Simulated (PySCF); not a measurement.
Al(F)2(Cl)(NH3) (AlClF₂H₃N), SMILES N.[Cl][Al]([F])[F] (of its parts, which are bonded in the computed structure), neutral, multiplicity 1.

Geometry: B3LYP-D3(BJ)/def2-SVP.

Two levels are set side by side: TDDFT-PBE/def2-SVPD (PySCF) and TDDFT-PBE0/def2-SVPD (PySCF). Vertical, same geometry. The lowest singlet is HOMO→LUMO 100 % with PBE and HOMO→LUMO 98 % with the other functional; states are paired by order. Differences are taken from unrounded values.

```tsv
quantity	TDDFT-PBE0	TDDFT-PBE	TDDFT-PBE minus TDDFT-PBE0
lowest singlet excitation (eV)	7.10	5.93	-1.17
lowest triplet excitation (TDA) (eV)	7.00	5.88	-1.12
first bright state (f over 0.05) (eV)	7.22	7.13	-0.08
its oscillator strength	0.06	0.07	0.01
```

Functionals without exact exchange tend to place singlet excitations lower, as here. Differences between two approximate levels are no errors against the true value.

Rough cost on one machine, each run with all the roots and properties that it gave: TDDFT-PBE0 against TDDFT-PBE about 4 times.
